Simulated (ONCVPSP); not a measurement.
# protactinium (Pa): ONCV pseudisation with LDA (Perdew-Zunger), scalar-relativistic reference atom.

The input file (ONCVPSP 4.0.1):

```
# ATOM AND REFERENCE CONFIGURATION
# atsym  z   nc   nv     iexc    psfile
  Pa 91.00   13    6        3      upf
#
#   n    l    f
    1    0    2.00
    2    0    2.00
    2    1    6.00
    3    0    2.00
    3    1    6.00
    3    2   10.00
    4    0    2.00
    4    1    6.00
    4    2   10.00
    4    3   14.00
    5    0    2.00
    5    1    6.00
    5    2   10.00
    5    3    2.00
    6    0    2.00
    6    1    6.00
    6    2    1.00
    7    0    1.75
    7    1    0.25
#
# PSEUDOPOTENTIAL AND OPTIMIZATION
# lmax
    3
#
#   l,   rc,      ep,       ncon, nbas, qcut
    0    2.85    0.00    4    7    5.60
    1    2.95    0.00    4    9    5.80
    2    3.95    0.00    4    9    4.40
    3    1.45    0.00    3    6    8.30
#
# LOCAL POTENTIAL
# lloc, lpopt,  rc(5),   dvloc0
    3    5    1.45    0.00
#
# VANDERBILT-KLEINMAN-BYLANDER PROJECTORs
# l, nproj, debl
    0    3    2.10
    1    2    2.40
    2    1    3.30
    3    0    2.50
#
# MODEL CORE CHARGE
# icmod, fcfact, rcfact
    1    0.20    0.00
#
# LOG DERIVATIVE ANALYSIS
# epsh1, epsh2, depsh
   -3.00    5.00    0.02
#
# OUTPUT GRID
# rlmax, drl
    6.00    0.01
#
# TEST CONFIGURATIONS
# ncnf
    4
# nvcnf
#   n    l    f
    6
    5    3    2.00
    6    0    2.00
    6    1    6.00
    6    2    1.00
    7    0    2.00
    7    1    0.00
#
    6
    5    3    2.00
    6    0    2.00
    6    1    6.00
    6    2    1.00
    7    0    1.00
    7    1    0.00
#
    6
    5    3    2.00
    6    0    2.00
    6    1    6.00
    6    2    1.00
    7    0    0.00
    7    1    0.00
#
    6
    5    3    3.00
    6    0    2.00
    6    1    6.00
    6    2    0.00
    7    0    2.00
    7    1    0.00
#
```

Command:

```bash
oncvpsp.x < Pa.dat > Pa.out
```

Output (shortened: citation, most of the input echo, consistency checks and plot data are left out):

```
ONCVPSP  (Optimized Norm-Conservinng Vanderbilt PSeudopotential)
scalar-relativistic version 4.0.1

#   n    l    f        energy (Ha)
    1    0    2.00    -4.1515995E+03
    2    0    2.00    -7.7304363E+02
    2    1    6.00    -6.4447407E+02
    3    0    2.00    -1.9441528E+02
    3    1    6.00    -1.5864709E+02
    3    2   10.00    -1.2714517E+02
    4    0    2.00    -4.9141751E+01
    4    1    6.00    -3.7456746E+01
    4    2   10.00    -2.5545305E+01
    4    3   14.00    -1.2844972E+01
    5    0    2.00    -1.0844298E+01
    5    1    6.00    -7.2477929E+00
    5    2   10.00    -3.4355879E+00
    5    3    2.00    -1.0426451E-01
    6    0    2.00    -1.6998112E+00
    6    1    6.00    -8.4055453E-01
    6    2    1.00    -1.0221990E-01
    7    0    1.75    -1.6722722E-01
    7    1    0.25    -5.2318436E-02

Reference configufation results
  iterations    27
  all-electron total energy (Ha)   -2.71922434D+04

Begin loop to  construct optimized pseudo wave functions
and semi-local pseudopoentials for all angular momenta

   Wellstate for l =  0  n =  9
     eigenvalue =   1.9328
     asymptotic potential =   2.4328
     half-point radius =  4.9108

Calculating optimized projector #   1

 for l=   0

    Fraction of norm inside rc  0.988727
    Optimizing pswf for qcut=   5.61 a_B^-1,  ecut=  15.71 Ha
    Residual kinetic energy error=  1.74D-08 Ha

    Energy error per electron        Cutoff
         Ha          eV             Ha
         0.01000     0.27211        5.78
         0.00100     0.02721        8.46
         0.00010     0.00272       10.50
         0.00001     0.00027       12.18

Calculating optimized projector #   2

 for l=   0

    Fraction of norm inside rc  0.168545
    Optimizing pswf for qcut=   5.61 a_B^-1,  ecut=  15.71 Ha
    Residual kinetic energy error=  2.29D-08 Ha

    Energy error per electron        Cutoff
         Ha          eV             Ha
         0.01000     0.27211        4.66
         0.00100     0.02721        8.19
         0.00010     0.00272       10.49
         0.00001     0.00027       12.35

Calculating optimized projector #   3

 for l=   0

    Fraction of norm inside rc  0.161558
    Optimizing pswf for qcut=   5.61 a_B^-1,  ecut=  15.71 Ha
    Residual kinetic energy error=  4.27D-07 Ha

    Energy error per electron        Cutoff
         Ha          eV             Ha
         0.01000     0.27211        8.33
         0.00100     0.02721       11.03
         0.00010     0.00272       12.88
         0.00001     0.00027       14.10

Calculating optimized projector #   1

 for l=   1

    Fraction of norm inside rc  0.943130
    Optimizing pswf for qcut=   5.80 a_B^-1,  ecut=  16.85 Ha
    Residual kinetic energy error=  2.29D-09 Ha

    Energy error per electron        Cutoff
         Ha          eV             Ha
         0.01000     0.27211        3.37
         0.00100     0.02721        6.80
         0.00010     0.00272        9.98
         0.00001     0.00027       11.90

Calculating optimized projector #   2

 for l=   1

    Fraction of norm inside rc  0.044190
    Optimizing pswf for qcut=   5.80 a_B^-1,  ecut=  16.85 Ha
    Residual kinetic energy error=  1.42D-09 Ha

    Energy error per electron        Cutoff
         Ha          eV             Ha
         0.01000     0.27211        2.32
         0.00100     0.02721        3.80
         0.00010     0.00272        8.62
         0.00001     0.00027       11.21

Calculating optimized projector #   1

 for l=   2

    Fraction of norm inside rc  0.741015
    Optimizing pswf for qcut=   4.40 a_B^-1,  ecut=   9.70 Ha
    Residual kinetic energy error=  1.10D-09 Ha

    Energy error per electron        Cutoff
         Ha          eV             Ha
         0.01000     0.27211        3.21
         0.00100     0.02721        4.59
         0.00010     0.00272        5.80
         0.00001     0.00027        6.80

Calculating optimized projector #   1

 for l=   3

    Fraction of norm inside rc  0.521241
    Optimizing pswf for qcut=   8.31 a_B^-1,  ecut=  34.52 Ha
    Residual kinetic energy error=  1.57D-03 Ha

    Energy error per electron        Cutoff
         Ha          eV             Ha
         0.01000     0.27211       29.46
         0.00100     0.02721       38.56
         0.00010     0.00272       92.86

Construct Vanderbilt / Kleinmman-Bylander projectors

B matrix Hermiticity error, ll=   0
   1   2    1.4501E-04
   1   3    4.1790E-04
   2   3   -1.0467E-04

  Orthonormal projector coefficients  1.3314E+01  2.4758E+00  2.6382E-01

B matrix Hermiticity error, ll=   1
   1   2    3.8784E-05

  Orthonormal projector coefficients  8.6881E+00  5.7676E-01

Model core correction analysis
  based on d2Exc/dn_idn_j

d2excae - all-electron derivatives

   -1.360142D-02   -1.505425D-02   -1.274980D-02   -5.925026D-03
   -3.109448D-03   -9.596791D-04
   -1.505367D-02   -2.059735D-02   -1.700055D-02   -5.347464D-03
   -1.847260D-03   -8.069570D-04
   -1.274921D-02   -1.700054D-02   -1.831968D-02   -9.405769D-03
   -3.719595D-03   -1.050142D-03
   -5.925087D-03   -5.348173D-03   -9.406349D-03   -1.216570D-02
   -9.361681D-03   -2.581592D-03
   -3.109091D-03   -1.847224D-03   -3.719314D-03   -9.361021D-03
   -9.819109D-03   -3.113325D-03
   -9.596371D-04   -8.069521D-04   -1.050123D-03   -2.581876D-03
   -3.114199D-03   -1.180019D-03

d2excps - pseudofunction derivatives with no core correction

   -2.927194D-02   -2.931643D-02   -2.078521D-02   -7.304757D-03
   -4.359541D-03   -1.484669D-03
   -2.931659D-02   -3.268888D-02   -2.245418D-02   -6.485493D-03
   -3.053422D-03   -1.184738D-03
   -2.078603D-02   -2.245497D-02   -2.157076D-02   -1.027471D-02
   -4.226725D-03   -1.264360D-03
   -7.304946D-03   -6.486016D-03   -1.027489D-02   -1.240336D-02
   -9.439547D-03   -2.630285D-03
   -4.359329D-03   -3.053586D-03   -4.226410D-03   -9.438862D-03
   -9.946904D-03   -3.148543D-03
   -1.484705D-03   -1.184800D-03   -1.264298D-03   -2.630570D-03
   -3.149426D-03   -1.194499D-03

rms 2nd derivative error    5.305421E-03

Polynomial model core charge

d2excps - pseudofunction derivatives with core correction

   -1.714537D-02   -1.762113D-02   -1.494518D-02   -6.516827D-03
   -3.314145D-03   -1.092913D-03
   -1.762081D-02   -1.948263D-02   -1.639017D-02   -5.639335D-03
   -1.882863D-03   -7.864958D-04
   -1.494474D-02   -1.639006D-02   -1.797930D-02   -9.628493D-03
   -3.756180D-03   -1.046721D-03
   -6.516336D-03   -5.639106D-03   -9.628159D-03   -1.223616D-02
   -9.380032D-03   -2.596810D-03
   -3.313792D-03   -1.882817D-03   -3.755896D-03   -9.379378D-03
   -9.829624D-03   -3.115585D-03
   -1.092872D-03   -7.864785D-04   -1.046696D-03   -2.597131D-03
   -3.116459D-03   -1.180363D-03

rms 2nd derivative error    1.035247E-03

Pseudoatom total energy  -43.975663

Diagnostic tests using Vanderbilt-Kleinman-Bylander pseudopotentials
  1 or more projectors used as specified by nproj input data

   l    rcore       rmatch      e in        delta e   norm test  slope test

   0   2.8542118   2.9408718  -1.6998112   0.0000010   1.0001434   1.0001311
   0   2.8542118   2.9408718  -0.1672272   0.0000004   1.0000209   1.0000153
   0   2.8542118   2.9408718   1.9327728   0.0000044   1.0002277   1.0002277

   1   2.9585171   3.0483441  -0.8405545  -0.0000004   1.0000681   1.0000672
   1   2.9585171   3.0483441  -0.0523184   0.0000007   1.0000156   1.0000094

   2   3.9662048   4.0866274  -0.1022199  -0.0000001   0.9999997   1.0000018

   3   1.4518253   1.4959059  -0.1042645  -0.0000476   0.9999613   0.9996818

 Testing for bound ghosts
   n   l    E NL Schr. Eq   E Basis Diag.   E Cutoff

       0                       -3.036041     32.66  WARNING - GHOST(-)
   1   0       -1.699810       -1.698549     32.66
   2   0       -0.167227       -0.162881     32.66

   2   1       -0.840555       -0.840080     45.39
       1                       -0.221771     45.39  WARNING - GHOST(-)
   3   1       -0.052318       -0.029683     45.39

   3   2       -0.102220       -0.101855     21.92

 Testing for highly-localized positive-energy ghosts
       l    <radius>/rc     E Basis Diag.   E Cutoff

       2        0.458172        0.181013     21.92  WARNING - GHOST(+)

Test configuration 0

   n   l     f        eae           eps        diff
   1   0  2.0000-4151.59953076
   2   0  2.0000 -773.04362726
   2   1  6.0000 -644.47407479
   3   0  2.0000 -194.41527838
   3   1  6.0000 -158.64708742
   3   2 10.0000 -127.14517344
   4   0  2.0000  -49.14175124
   4   1  6.0000  -37.45674555
   4   2 10.0000  -25.54530467
   4   3 14.0000  -12.84497230
   5   0  2.0000  -10.84429837
   5   1  6.0000   -7.24779290
   5   2 10.0000   -3.43558795
   5   3  2.0000   -0.10426451   -0.10431211   -4.76D-05
   6   0  2.0000   -1.69981123   -1.69981019    1.05D-06
   6   1  6.0000   -0.84055453   -0.84055495   -4.19D-07
   6   2  1.0000   -0.10221990   -0.10221999   -9.43D-08
   7   0  1.7500   -0.16722722   -0.16722683    3.93D-07
   7   1  0.2500   -0.05231844   -0.05231774    6.99D-07

    Total energies and differences
      AE_ref= -2.71922434D+04  AE_tst= -2.71922434D+04  dif=  0.00D+00
      PS_ref= -4.39756626D+01  PS_tst= -4.39756626D+01  dif= -4.97D-14
      PSP excitation error=  4.97D-14

Test configuration 1

   n   l     f        eae           eps        diff
   1   0  2.0000-4151.58663768
   2   0  2.0000 -773.03084275
   2   1  6.0000 -644.46129315
   3   0  2.0000 -194.40253392
   3   1  6.0000 -158.63434360
   3   2 10.0000 -127.13243054
   4   0  2.0000  -49.12898308
   4   1  6.0000  -37.44397613
   4   2 10.0000  -25.53253692
   4   3 14.0000  -12.83221096
   5   0  2.0000  -10.83154037
   5   1  6.0000   -7.23502921
   5   2 10.0000   -3.42280645
   5   3  2.0000   -0.09170015   -0.09174418   -4.40D-05
   6   0  2.0000   -1.68688300   -1.68688400   -1.00D-06
   6   1  6.0000   -0.82778172   -0.82784921   -6.75D-05
   6   2  1.0000   -0.09211065   -0.09213844   -2.78D-05
   7   0  2.0000   -0.15893500   -0.15893351    1.49D-06

    Total energies and differences
      AE_ref= -2.71922434D+04  AE_tst= -2.71922719D+04  dif= -2.85D-02
      PS_ref= -4.39756626D+01  PS_tst= -4.40041849D+01  dif= -2.85D-02
      PSP excitation error=  1.31D-05

Test configuration 2

   n   l     f        eae           eps        diff
   1   0  2.0000-4151.80892964
   2   0  2.0000 -773.25221877
   2   1  6.0000 -644.68269184
   3   0  2.0000 -194.62353040
   3   1  6.0000 -158.85534059
   3   2 10.0000 -127.35341367
   4   0  2.0000  -49.35005985
   4   1  6.0000  -37.66505755
   4   2 10.0000  -25.75360208
   4   3 14.0000  -13.05323221
   5   0  2.0000  -11.05247723
   5   1  6.0000   -7.45599281
   5   2 10.0000   -3.64384917
   5   3  2.0000   -0.31139908   -0.31136650    3.26D-05
   6   0  2.0000   -1.90855329   -1.90843874    1.15D-04
   6   1  6.0000   -1.04878166   -1.04845381    3.28D-04
   6   2  1.0000   -0.29498783   -0.29482079    1.67D-04
   7   0  1.0000   -0.34528488   -0.34524919    3.57D-05

    Total energies and differences
      AE_ref= -2.71922434D+04  AE_tst= -2.71920218D+04  dif=  2.22D-01
      PS_ref= -4.39756626D+01  PS_tst= -4.37539432D+01  dif=  2.22D-01
      PSP excitation error= -1.04D-04

Test configuration 3

   n   l     f        eae           eps        diff
   1   0  2.0000-4152.06588624
   2   0  2.0000 -773.50794315
   2   1  6.0000 -644.93844064
   3   0  2.0000 -194.87868960
   3   1  6.0000 -159.11049706
   3   2 10.0000 -127.60856276
   4   0  2.0000  -49.60524893
   4   1  6.0000  -37.92024003
   4   2 10.0000  -26.00875560
   4   3 14.0000  -13.30832393
   5   0  2.0000  -11.30724821
   5   1  6.0000   -7.71072108
   5   2 10.0000   -3.89853583
   5   3  2.0000   -0.56292674   -0.56222095    7.06D-04
   6   0  2.0000   -2.16301856   -2.16226198    7.57D-04
   6   1  6.0000   -1.30087344   -1.29963480    1.24D-03
   6   2  1.0000   -0.52257173   -0.52202869    5.43D-04

    Total energies and differences
      AE_ref= -2.71922434D+04  AE_tst= -2.71915765D+04  dif=  6.67D-01
      PS_ref= -4.39756626D+01  PS_tst= -4.33085561D+01  dif=  6.67D-01
      PSP excitation error= -1.98D-04

Test configuration 4

psatom: WARNING lschvkbb convergence error n,l,iter=   3   2  41
ea(ii),et,emin,emax -7.707170E-02 -8.477887E-02 -8.477887E-02 -8.477887E-02
run_config: WARNING for fully non-local PS atom, stg. 1
 WARNING no output for configuration 5
```

Note: ghosts flagged at negative energy: s at -82.6 eV, p at -6.0 eV; GHOST(+) flagged for d at 4.9 eV. A true bound ghost makes a file unfit for plane-wave use.

The run took about 6.3 s on one core of a shared server CPU.
